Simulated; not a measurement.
Reactions of `[CH3][Al]([I])[I]`.

Isolated molecules relaxed with PBE0-D4/def2-TZVP; ΔE leaves out vibrations. CCSD(T)/CBS is the MP2 limit (def2-TZVPP, def2-QZVPP) plus CCSD(T) − MP2 in def2-TZVPP, frozen cores. This one scheme is used for every species, atoms too. Functionals use def2-TZVPP. Open shells (•) are unrestricted, without spin–orbit coupling. Spin–orbit coupling would lower the free atoms: a little for Al, C; strongly for I. def2 core potentials past Kr. Bonds to I are less sure, by a few kJ/mol each and by 10 to 20 or more in all where they break to atoms, as the def2 sets lack core-valence functions. One conformer a species, not always the lowest.

```csv
reaction,CCSD(T)/CBS(def2) (kJ/mol)
`[CH3][Al]([I])[I]` → Al• + C• + 3 H• + 2 I•,2233
`[CH3][Al]([I])[I]` + HI → `[I][Al]([I])[I]` + CH₄,?
`[CH3][Al]([I])[I]` + HCl → `[CH3][Al]([Cl])[I]` + HI,-5
`[CH3][Al]([I])[I]` + H–F → `[CH3][Al]([F])[I]` + HI,-23
`[CH3][Al]([I])[I]` + CH₃OH → `[CH3][Al]([I])[CH2]O` + HI,183
`[CH3][Al]([I])[I]` + H₂ → `[CH3][AlH][I]` + HI,?
```

(1) Fill in the missing values. (An estimate is asked.)

Largest T1 diagnostic: 0.018, for Al•.

Results:

(1) The calculation gave: `[CH3][Al]([I])[I]` + HI → `[I][Al]([I])[I]` + CH₄: -149.6 kJ/mol; `[CH3][Al]([I])[I]` + H₂ → `[CH3][AlH][I]` + HI: +144.7 kJ/mol.

Wall times of runs on species here (2 to 11 atoms): PBE0-D4/def2-TZVPP single point (12 runs), 0.05 to 3.7 s each; PBE0-D4/def2-TZVP vibrational analysis (11 runs), 0.15 s to 2.1 min each. They ran on 2 to 4 threads of Arm Neoverse V1 or Intel Xeon Platinum 8259CL (where recorded). Some hosts were shared, and the program was a development build.
